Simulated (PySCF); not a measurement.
Isomers of C5H13PSi, mass 132.052 u with the commonest isotopes. Method used: PBE0/pcSseg-1 in PySCF (dipole) on a GFN2-xTB geometry, gas phase. One conformer each, none proved a minimum here; rigid rotors.

Question: Order these by radius of gyration √(Σ m r²/M), largest first.
A. `[CH2:1]=[P:2][CH2:3][Si:4]([CH3:5])([CH3:6])[CH3:7]` with C1–P2–C3–Si4 -91°
B. `[CH2:1]=[CH:2][CH2:3][P:4]([SiH3:5])[CH2:6][CH3:7]` with C1–C2–C3–P4 -110°, C2–C3–P4–Si5 174°, C3–P4–C6–C7 174°
C. `[CH3:1][SiH:2]1[CH2:3][CH2:4][PH:5][CH2:6][CH2:7]1` with C1–Si2–C3–C4 76°, Si2–C3–C4–P5 63°, C3–C4–P5–C6 -73°, C4–P5–C6–C7 73°
D. `[H]/P=C(\C)[Si](C)(C)C`
E. `[CH2:1]=[CH:2][P@:3](=[CH2:4])([CH3:5])[CH2:6][SiH3:7]` with C1–C2–P3–C4 -13°, C2–P3–C6–Si7 -76°
F. `[CH2:1]=[CH:2][PH:3][Si:4]([CH3:5])([CH3:6])[CH3:7]` with C1–C2–P3–Si4 108°
G. `[CH2:1]=[C:2]([CH3:3])[P:4]([SiH3:5])[CH2:6][CH3:7]` with C1–C2–P4–Si5 -130°, C2–P4–C6–C7 -58°

Answer: B (2.188 Å), A (2.130 Å), F (2.104 Å), D (2.064 Å), E (2.016 Å), G (1.995 Å), C (1.960 Å).

Question: Order these by rotational constant B, smallest first.
A. `[H]/P=C(\C)[Si](C)(C)C`
B. `[CH2:1]=[C:2]([CH3:3])[P:4]([SiH3:5])[CH2:6][CH3:7]` with C1–C2–P4–Si5 -130°, C2–P4–C6–C7 -58°
C. `[CH2:1]=[CH:2][CH2:3][P:4]([SiH3:5])[CH2:6][CH3:7]` with C1–C2–C3–P4 -110°, C2–C3–P4–Si5 174°, C3–P4–C6–C7 174°
D. `[CH3:1][SiH:2]1[CH2:3][CH2:4][PH:5][CH2:6][CH2:7]1` with C1–Si2–C3–C4 76°, Si2–C3–C4–P5 63°, C3–C4–P5–C6 -73°, C4–P5–C6–C7 73°
E. `[CH2:1]=[CH:2][PH:3][Si:4]([CH3:5])([CH3:6])[CH3:7]` with C1–C2–P3–Si4 108°
F. `[CH2:1]=[P:2][CH2:3][Si:4]([CH3:5])([CH3:6])[CH3:7]` with C1–P2–C3–Si4 -91°
G. `[SiH3:1][PH:2][CH:3]1[CH2:4][CH2:5][CH2:6][CH2:7]1` with Si1–P2–C3–C4 -71°, P2–C3–C4–C5 -156°, C3–C4–C5–C6 14°, C4–C5–C6–C7 13°, C5–C6–C7–C3 -34°

Answer: G (944.6 MHz), F (1034 MHz), E (1096 MHz), C (1142 MHz), A (1252 MHz), D (1367 MHz), B (1621 MHz).

Question: Order these by rotational constant A, smallest first.
A. `[CH2:1]=[CH:2][CH2:3][P:4]([SiH3:5])[CH2:6][CH3:7]` with C1–C2–C3–P4 -110°, C2–C3–P4–Si5 174°, C3–P4–C6–C7 174°
B. `[CH2:1]=[CH:2][PH:3][Si:4]([CH3:5])([CH3:6])[CH3:7]` with C1–C2–P3–Si4 108°
C. `[CH2:1]=[C:2]([CH3:3])[P:4]([SiH3:5])[CH2:6][CH3:7]` with C1–C2–P4–Si5 -130°, C2–P4–C6–C7 -58°
D. `[H]/P=C(\C)[Si](C)(C)C`
E. `[CH3:1][SiH:2]1[CH2:3][CH2:4][PH:5][CH2:6][CH2:7]1` with C1–Si2–C3–C4 76°, Si2–C3–C4–P5 63°, C3–C4–P5–C6 -73°, C4–P5–C6–C7 73°
F. `[SiH3:1][PH:2][CH:3]1[CH2:4][CH2:5][CH2:6][CH2:7]1` with Si1–P2–C3–C4 -71°, P2–C3–C4–C5 -156°, C3–C4–C5–C6 14°, C4–C5–C6–C7 13°, C5–C6–C7–C3 -34°
G. `[CH2:1]=[P:2][CH2:3][Si:4]([CH3:5])([CH3:6])[CH3:7]` with C1–P2–C3–Si4 -91°

Answer: C (1849 MHz), D (2083 MHz), A (2235 MHz), B (2337 MHz), G (2586 MHz), E (2659 MHz), F (3767 MHz).

```tsv
SMILES	point group	Ia (u·Å²)	Ib (u·Å²)	Ic (u·Å²)	κ	μa (D)	μb (D)	μc (D)
[H]/P=C(\C)[Si](C)(C)C	C1	242.59	403.77	478.67	-0.62	0.83	1.44	0.02
C[SiH]1CCPCC1	Cs	190.06	369.76	455.17	-0.67	0.82	0.00	1.23
C=C[P@](=C)(C)C[SiH3]	C1	239.87	375.51	457.83	-0.52	1.39	1.04	2.40
C=PC[Si](C)(C)C	C1	195.44	488.68	514.31	-0.94	1.17	0.71	0.51
C=CP(C)[SiH](C)C	C1	239.07	364.47	541.39	-0.23	0.36	0.04	0.85
C=C(C)P([SiH3])CC	C1	273.37	311.80	466.35	0.40	0.05	0.65	0.93
C=CCP([SiH3])CC	C1	226.12	442.40	595.78	-0.58	0.38	0.39	0.99
C=CP[Si](C)(C)C	C1	216.27	460.95	492.06	-0.89	0.72	1.32	0.28
[SiH3]PC1CCCC1	C1	134.15	534.99	617.64	-0.91	0.96	0.43	0.96
```

Time and hardware: 9 timed runs behind this (PBE0/pcSseg-1 NMR shielding; inputs of 20 atoms) took 19 to 94 s of wall time each (median 33 s), on one thread of various AMD EPYC and Arm Neoverse processors (where recorded). Some hosts were shared, so the times are rough.
